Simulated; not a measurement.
`[SiH3][N]([SiH3])[AlH][Cl]` + `N#[C][AlH2]` → `N#[C][AlH][Cl]` + `[AlH2][N]([SiH3])[SiH3]`  (redistribution)

Calculated with an electronic-structure code (gas phase, PBE0-D4/def2-TZVP geometries, no zero-point term in ΔE). CCSD(T)/CBS adds triple-zeta CCSD(T) − MP2 to the extrapolated MP2 energy (def2 sets, frozen cores). This one scheme is used for every species. DFT in def2-TZVPP. Each species was taken in one conformer, which may not be the lowest.

```
             level  ΔE (kcal/mol)  difference from CCSD(T)/CBS
            PBE-D4            1.3                         -0.6
           PBE0-D4            1.7                         -0.2
        r2SCAN0-D4            1.9                          0.0
          BHLYP-D4            2.3                          0.4
           ωB97M-V            1.9                          0.0
              PBE0            1.3                         -0.6
           r2SCANh            1.6                         -0.3
           r2SCAN0            1.8                         -0.1
RPA@PBE/def2-TZVPP            1.6                         -0.3
     CCSD/def2-SVP            1.5                         -0.4
  CCSD(T)/def2-SVP            1.3                         -0.6
    MP2/def2-TZVPP            1.8                         -0.1
CCSD(T)/def2-TZVPP            1.7                         -0.2
    MP2/def2-QZVPP            1.9                          0.0
SCS-MP2/def2-QZVPP            1.8                         -0.1
      HF/CBS(def2)            2.1                          0.2
       CCSD(T)/CBS            1.9                            0
```

Largest T1 diagnostic among the species: 0.013.

From BLYP to BHLYP (50 % exact exchange), in def2-TZVPP and without D4, ΔE moves by +1.0 kcal/mol. Leaving LDA and LC-ωPBE aside and taking each functional with its dispersion term where it has one, the values spread over 1.0 kcal/mol, from PBE-D4 to BHLYP-D4.

CCSD(T)/CBS has its own doubt, a few kJ/mol and more with outer-core shells, so smaller differences from it don't rank the levels.

Wall times of runs on species here (5 to 12 atoms): CCSD(T)/def2-SVP single point (4 runs), 0.5 to 8.5 s each on 2 to 4 threads; BHLYP-D4/def2-TZVPP single point (4 runs), 1.1 to 11 s each on 2 to 4 threads, plus one NVIDIA H100 GPU for one of the runs; MP2/def2-QZVPP single point (2 runs), 9.5 to 14 s each on 2 to 4 threads, plus one NVIDIA H100 GPU for one of the runs; PBE0-D4/def2-TZVP vibrational analysis (4 runs), 35 s to 1.8 min each on 2 to 4 threads, plus one NVIDIA H100 GPU for one of the runs. They ran on AMD EPYC 7R13 or Intel Xeon 6975P-C (where recorded). Some hosts and some GPUs were shared with other jobs. The program was a development build.
